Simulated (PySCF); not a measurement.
**Correlation energy of Rn (radon, neutral)**

[Xe] 4f14 5d10 6s1 6p6 7s1, high-spin 3S determinant (an excited configuration). Calculation: PySCF 2.14, in aug-cc-pwCVTZ-PP with ECP60MDF; a scalar-relativistic core potential. Frozen: 5s2 5p6 5d10; 8 electrons correlated.

| level | correlation energy (mhartree) |
| --- | --- |
| CCSD | -304.22 |
| (T) | -85.97 |
| CCSD(T) | -390.19 |

Diagnostics: T1 = 0.034, D1 = 0.1135, largest double amplitude 0.406.

Q: Is a single reference adequate?

A: Not fully. The outer electron is Rydberg-like, and this basis confines it to a smaller radius and binds it less than a complete one would. T1 exceeds 0.03, a sign that the reference determinant is poor. A double-excitation amplitude exceeds 0.15, a sign of near-degeneracy.
